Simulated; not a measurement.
**Reading a saddle point**

A first-order saddle point of C$_{2}$H$_{8}$InN, closed shell, PBE0-D4/def2-TZVP, with one imaginary mode of 1694i cm⁻¹:

| atom | x (Å) | y (Å) | z (Å) |
| --- | --- | --- | --- |
| In1 | -0.5804 | 0.4450 | -0.4888 |
| C2 | 0.5772 | -1.5090 | 0.5801 |
| N3 | -1.5046 | -1.1625 | -1.0592 |
| H4 | -0.5307 | -1.6214 | -0.2627 |
| C5 | 0.3134 | 2.2918 | 0.0343 |
| H6 | 0.4952 | -1.1213 | 1.6021 |
| H7 | 1.5743 | -1.2716 | 0.1925 |
| H8 | 0.5544 | -2.6009 | 0.6810 |
| H9 | -2.3134 | -1.2725 | -1.6629 |
| H10 | 0.2614 | 2.4218 | 1.1155 |
| H11 | 1.3581 | 2.2848 | -0.2768 |
| H12 | -0.2052 | 3.1156 | -0.4551 |

Computed with an electronic-structure code (basis: def2-TZVPP and def2-QZVPP); correlated methods freeze the cores. Filled d shells of the heavier atoms are correlated. Core potentials replace the inner electrons of the atoms past krypton. The def2 sets are not built for correlating such inner shells, so the correlated values are less sure here. Extrapolation: Hartree–Fock as exp(−7.88 √X), correlation as X^−2.97.

Q: Which contacts change along the imaginary mode, and what lies on either side? (Judge from chemistry; the calculation decides.)

A: By the calculation: The step is C₂H₈InN ([CH3][In]([CH3])[NH2]) → CH₄InN ([CH3][In][NH]) + CH₄, with the molecules in contact on both sides. Shortening one way: C2–H4; lengthening the same way: In1–C2, N3–H4.
```json
{"pair": "C2–H4", "one side (Å)": "3.66", "saddle (Å)": "1.40", "other side (Å)": "1.09"}
{"pair": "In1–C2", "one side (Å)": "2.15", "saddle (Å)": "2.51", "other side (Å)": "3.34"}
{"pair": "N3–H4", "one side (Å)": "1.01", "saddle (Å)": "1.34", "other side (Å)": "2.65"}
```

Q: Which side is lower, and how far does the saddle lie above each? (To be estimated.)

A: Computed: The side with In1–C2, N3–H4 short is lower by 1.705 eV; the saddle lies 3.017 eV above it and 1.312 eV above the other (CCSD(T) at an estimated basis limit (MP2 extrapolated from triple and quadruple zeta, plus CCSD(T) − MP2 in triple zeta); electronic energies).

T1 diagnostic: at most 0.023. The restricted Hartree–Fock reference is unstable towards an unrestricted one at one or more of these structures.

Labels in which every atom is bracketed show which atoms are joined, not bond orders.

For scale, one of the runs: CCSD(T)/def2-TZVPP, 255 basis functions, launched by `dft run in.yaml --threads 8 --pin off --events-out ev --progress --plain --max-ram 19148MiB`. Hardware: 8 CPU threads of an Arm Neoverse V2, shared host. Wall time 110 s; peak host memory 6.3 GiB.
